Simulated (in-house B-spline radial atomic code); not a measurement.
Radial electron density of Es VII (Es6+), [Rn] 5f7. Computed with a B-spline radial code for spherical atoms: Dirac-Hartree-Fock, average of configuration, Fermi nucleus of rms radius 5.85048 fm.

Columns: r (bohr), 4πr²n(r) (electrons per bohr), bar.

```
0.000202    3.914 #
0.000251    5.413 #
0.000311    7.379 ##
0.000387    10.03 ##
 0.00048    13.45 ###
0.000596    17.93 ####
 0.00074     23.7 #####
0.000918    31.01 #######
 0.00114    40.23 #########
 0.00142    51.75 ############
 0.00176    65.27 ###############
 0.00218    80.88 ##################
 0.00271    98.54 ######################
 0.00336    116.8 ##########################
 0.00417    134.4 ##############################
 0.00518    149.1 ##################################
 0.00643    158.4 ####################################
 0.00799    160.6 ####################################
 0.00991    155.6 ###################################
  0.0123    146.5 #################################
  0.0153    139.5 ################################
   0.019    142.5 ################################
  0.0235    158.1 ####################################
  0.0292    180.9 #########################################
  0.0363    194.9 ############################################
  0.0451    187.7 ##########################################
  0.0559    167.1 ######################################
  0.0694    159.4 ####################################
  0.0862    177.6 ########################################
   0.107      193 ############################################
   0.133      170 ######################################
   0.165    131.3 ##############################
   0.205    127.8 #############################
   0.254      144 #################################
   0.316    123.2 ############################
   0.392    76.42 #################
   0.486    52.44 ############
   0.604    48.92 ###########
    0.75    40.02 #########
   0.931       27 ######
    1.16    17.82 ####
    1.43     11.2 ###
    1.78    5.142 #
    2.21    1.519 
    2.75   0.2497 
    3.41  0.02111 
    4.23 0.0007566 
    5.25 9.315e-06
```

On this grid the curve has 4 maxima, near 0.00799, 0.0363, 0.107, 0.254 bohr.

The 5f5/2 radial function P(r) = rR(r), positive near the nucleus, with its small component Q(r) (sign convention: Q ≈ (P' + κP/r)/2c):

```csv
r (bohr),P,Q
0.0153,0.001212,0.001602
0.0235,0.005079,0.004514
0.0363,0.02012,0.01156
0.0559,0.06972,0.02504
0.0862,0.2001,0.04277
0.133,0.4309,0.05073
0.205,0.5901,0.03104
0.316,0.283,-0.006917
0.486,-0.5317,-0.02692
0.75,-1.102,-0.01792
1.16,-0.8771,-0.004633
1.78,-0.3575,-5.319e-05
2.75,-0.06239,0.000189
4.23,-0.003043,1.587e-05
```

Run time: a run of the calculation behind this took 1.9 s of wall time on one thread (processor not recorded).
